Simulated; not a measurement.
Molecule: C$_{6}$H$_{7}$ (charge -1, singlet). SMILES: [CH-]1CC2=C1CC2
Structure (B3LYP-D3(BJ)/def2-TZVP minimum search):
```
C
C 1 1.3871
H 2 1.0874 1 135.48
C 1 1.4268 2 99.33 3 163.15
C 1 1.5235 2 143.38 3 -83.02
H 5 1.0942 1 118.06 2 22.69
H 5 1.0942 6 109.46 1 -133.30
C 2 1.5327 3 133.83 1 160.18
H 8 1.0967 2 112.37 3 86.70
H 8 1.1030 9 108.10 2 135.62
C 5 1.5758 6 117.00 7 -130.34
H 11 1.1006 5 118.24 6 100.63
H 11 1.1042 12 108.28 5 122.77
```
Charge -1, spin multiplicity 1.

Parts of the frozen-core correlation energy in 6-31G (hartree). Frozen orbitals: 6; correlated occupied orbitals by spin: 16 and 16; virtual: 46 and 46.

| term | value |
|---|---|
| reference (HF) | -230.92790 |
| MP2 opposite-spin | -0.41877 |
| MP2 same-spin | [?] |
| CCSD correlation | -0.59901 |
| (T) | [?] |
| T1 diagnostic | [?] |
| largest doubles amplitude | 0.068 |

Task: Some entries are withheld; supply them.

Result: 
- MP2 same-spin, value: -0.13140
- (T), value: -0.02255
- T1 diagnostic, value: 0.015
